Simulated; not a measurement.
Trend from Rf4+ to Hs4+: ionisation energy by Delta-SCF between NIST ground configurations, and size. All-electron calculation, Dirac Kohn-Sham, PBE, spin-unpolarised, spherical densities, point nucleus; open shells fill j = l - 1/2 first. Program: a radial shooting solver on a logarithmic mesh with Libxc functionals.

species  configuration  configuration of the ion  IE (eV)  NIST (eV)       kind  outermost  <r> outermost (bohr)  r at 0.001 e/bohr^3 (bohr)
Rf4+         [Rn] 5f14                 [Rn] 5f13   63.757         64     theory      6p3/2                  1.49                        3.07
Db4+     [Rn] 5f14 6d1                 [Rn] 5f14   44.808         43     theory      6d3/2                  1.91                        3.25
Sg4+     [Rn] 5f14 6d2             [Rn] 5f14 6d1   47.020       47.2  semi-emp.      6d3/2                  1.84                        3.34
Bh4+     [Rn] 5f14 6d3             [Rn] 5f14 6d2   49.215       49.0  semi-emp.      6d3/2                  1.78                        3.38
Hs4+     [Rn] 5f14 6d4             [Rn] 5f14 6d3   51.393       51.2  semi-emp.      6d3/2                  1.72                        3.38

Reference values: NIST Atomic Spectra Database (exp. = measured, semi-emp. = semi-empirical, theory = theoretical value adopted there). Spin polarisation and multiplet splitting are left out, so open shells lie too high by an amount that depends on their filling.

Beside tabulated values, note that spin-unpolarised runs miss the spin-polarisation part of the exchange energy of open shells.

Timing: 10 timed runs behind this took 0.23 to 0.27 s of wall time each (median 0.26 s), on one thread (processor not recorded).
